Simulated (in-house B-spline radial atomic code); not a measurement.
Whole-atom quantities along the 16-electron series, configuration [Ne] 3s2 3p4. Breit and QED terms are first order and not part of the total energy; the density at the nucleus is averaged over the nuclear charge. Computed with a B-spline radial code for spherical atoms: Dirac-Hartree-Fock, average of the configuration, finite nuclei.

For ions that NIST doesn't list, the configuration is carried over from the isoelectronic series.

| ion | Z | E/Z² (Eh) | Σ<r²> (bohr²) | n(0)/Z³ (bohr⁻³) | Lamb diamagnetic shielding (ppm) | repulsion over attraction | Breit energy (eV) | vacuum polarisation (eV) | Dirac less non-relativistic energy (Eh) |
| --- | --- | --- | --- | --- | --- | --- | --- | --- | --- |
| Bh91+ | 107 | -2.6023 | 0.107 | 15.233 | 12541.9 | 0.025175 | 1394.01 | -560.36 | -4666.98 |
| Hs92+ | 108 | -2.6155 | 0.10418 | 16.178 | 12805.5 | 0.024808 | 1444.25 | -598.33 | -4894.06 |
| Mt93+ | 109 | -2.6289 | 0.10144 | 17.048 | 13075.8 | 0.024448 | 1496.07 | -638.28 | -5130.18 |
| Ds94+ | 110 | -2.6427 | 0.098787 | 18.026 | 13356 | 0.02409 | 1549.76 | -681.38 | -5377.44 |
| Rg95+ | 111 | -2.657 | 0.096203 | 19.163 | 13647.4 | 0.023731 | 1605.47 | -728.19 | -5636.83 |
| Cn96+ | 112 | -2.6716 | 0.093693 | 20.328 | 13948.4 | 0.023377 | 1663.12 | -778.15 | -5907.61 |
| Fl98+ | 114 | -2.7021 | 0.088876 | 22.94 | 14585 | 0.022673 | 1784.86 | -889.76 | -6487.44 |
| Mc99+ | 115 | -2.7181 | 0.086564 | 24.457 | 14923 | 0.022322 | 1849.26 | -952.49 | -6798.36 |
| Lv100+ | 116 | -2.7345 | 0.084315 | 26.012 | 15273.2 | 0.021975 | 1916.02 | -1019.51 | -7123.07 |
| Ts101+ | 117 | -2.7514 | 0.082125 | 27.743 | 15638.7 | 0.021628 | 1985.46 | -1092.19 | -7463.66 |
| Og102+ | 118 | -2.7689 | 0.079992 | 29.611 | 16019.8 | 0.021283 | 2057.66 | -1170.63 | -7820.45 |

(1) With what power of Z does the column «Dirac less non-relativistic energy (Eh)» change over this range?

## Answers

(1) A fit of the logarithm of its size against log Z from Z = 107 to 118 has slope 5.27. An unscreened hydrogenic electron would give 4 at low Z; screening makes the apparent power larger near the neutral end, and relativity raises it again at high Z.

Run times: 22 timed runs behind this took 0.02 to 0.75 s of wall time each (median 0.17 s), on one thread (processor not recorded).
